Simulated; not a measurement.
The numbers below are computed, except where a source is named.
Am IV, configuration [Rn] 5f6.

Level of theory: scalar-relativistic Kohn-Sham, PBE, spin-unpolarised, spherical densities, finite nucleus; Fermi nuclear charge, rms radius 5.9048 fm (a radial shooting solver on a logarithmic mesh with Libxc functionals).

Energy parts (eV):
| part | energy |
|---|---|
| total | -826262.47 |
| kinetic | 983824.15 |
| electron-nucleus | -2100192.06 |
| Hartree | 303692.33 |
| exchange-correlation | -13586.89 |

Orbitals (lengths in bohr, moments of r in powers of bohr):
| orbital | occ. | eigenvalue (eV) | <r> |
|---|---|---|---|
| 1s | 2 | -125428.0 | 0.01301 |
| 2s | 2 | -23768.58 | 0.05460 |
| 2p | 6 | -19537.86 | 0.05131 |
| 3s | 2 | -6084.210 | 0.1409 |
| 3p | 6 | -4918.214 | 0.1459 |
| 3d | 10 | -3952.662 | 0.1329 |
| 4s | 2 | -1599.497 | 0.3041 |
| 4p | 6 | -1218.883 | 0.3288 |
| 4d | 10 | -851.9044 | 0.3405 |
| 4f | 14 | -469.2982 | 0.3338 |
| 5s | 2 | -380.8337 | 0.6262 |
| 5p | 6 | -261.1622 | 0.7061 |
| 5d | 10 | -139.3692 | 0.8224 |
| 5f | 6 | -29.5630 | 1.243 |
| 6s | 2 | -77.5934 | 1.370 |
| 6p | 6 | -48.7185 | 1.680 |

The highest occupied level is 5f at -29.563 eV. The electron density at the nucleus is 8.752e+06 e/bohr^3 (large components only). Summed over all electrons, <r^2> = 50.80 bohr^2, which gives a Langevin (diamagnetic) susceptibility term of -40.2 x 10^-6 cm^3/mol. For comparison, the ionisation energy in NIST's Atomic Spectra Database is 36.8 eV (semi-empirical). In exact Kohn-Sham theory the highest level is minus the ionisation energy, but local and semilocal functionals leave it too shallow, through self-interaction and a potential that decays too fast; potentials with the right tail come closer.

Beside tabulated values, note that spin-unpolarised runs miss the spin-polarisation part of the exchange energy of open shells, and scalar-relativistic runs lack spin-orbit coupling.

Timing: the calculation behind this took 0.22 s on one thread (processor not recorded).
